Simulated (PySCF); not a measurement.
# Distorted geometries of [Bi(CCH)3]2+

[Bi(CCH)3]2+ (singlet). PySCF 2.14.0, RKS BP86, Bi def2-SVP with ECP60, C def2-SVP, H def2-SVP; non-relativistic Hamiltonian with scalar-relativistic core potentials where named; density fitting; no spin-orbit coupling. Relaxed geometry:

```xyz
10

Bi    0.0000    0.0000   -0.7903
C     2.0684    0.0000   -0.7872
C     3.3037    0.0001   -0.7889
H     4.4013    0.0001   -0.7893
C    -1.0342    1.7913   -0.7872
C    -1.6519    2.8610   -0.7889
H    -2.2007    3.8116   -0.7893
C    -1.0342   -1.7913   -0.7872
C    -1.6518   -2.8611   -0.7889
H    -2.2006   -3.8117   -0.7893
```

**Question.** Order these distorted geometries by energy above the relaxed one, lowest first.
A.
```xyz
10

Bi    0.0549    0.0671   -0.7051
C     2.0489   -0.0673   -0.6657
C     3.4212   -0.0672   -0.9400
H     4.4092   -0.0631   -0.8519
C    -1.0163    1.7739   -0.8850
C    -1.4822    2.8638   -0.7511
H    -2.1402    3.8850   -0.6706
C    -1.1979   -1.7308   -0.7411
C    -1.8677   -2.9145   -0.9374
H    -2.2300   -3.7468   -0.7387
```
B.
```xyz
10

Bi   -0.1191   -0.0198   -0.7311
C     2.2767    0.0613   -0.8161
C     3.3561    0.0036   -0.6602
H     4.3536   -0.1359   -0.7520
C    -1.1158    1.8338   -0.8412
C    -1.6130    2.8676   -0.8051
H    -2.1333    4.0244   -0.8209
C    -0.9803   -1.7538   -0.9295
C    -1.7911   -2.9572   -0.7784
H    -2.2339   -3.9240   -0.7522
```
C.
```xyz
10

Bi    0.0421   -0.0362   -0.7566
C     2.0760    0.0024   -0.8090
C     3.3140   -0.0252   -0.7800
H     4.3653   -0.0103   -0.8005
C    -1.0411    1.8072   -0.8201
C    -1.7197    2.8660   -0.8286
H    -2.1237    3.8480   -0.7915
C    -1.0444   -1.7799   -0.7899
C    -1.6472   -2.8649   -0.7540
H    -2.2214   -3.8072   -0.7565
```

**Answer.** C (0.18 eV), A (3.32 eV), B (4.59 eV).

**Question.** Which forces (eV/Å) act in the one that lies 0.18 eV up?

**Answer.** 
```
Bi  -1.21  1.22 -0.03
C    1.00 -0.06  0.04
C   -2.20  0.09 -0.07
H    1.86 -0.02  0.02
C   -0.52  0.58 -0.05
C    1.97 -2.70  0.14
H   -0.80  1.19 -0.05
C   -0.31 -0.77  0.03
C    0.07  0.34 -0.06
H    0.14  0.14  0.03
```
Forces carry noise of the integration grid, about 0.01 to 0.03 eV/Å.

Run times: 4 timed runs behind this (inputs of 10 atoms) took 7.3 s to 2.2 min of wall time each, on 2 threads of Arm Neoverse V1. The hosts were shared with other jobs.
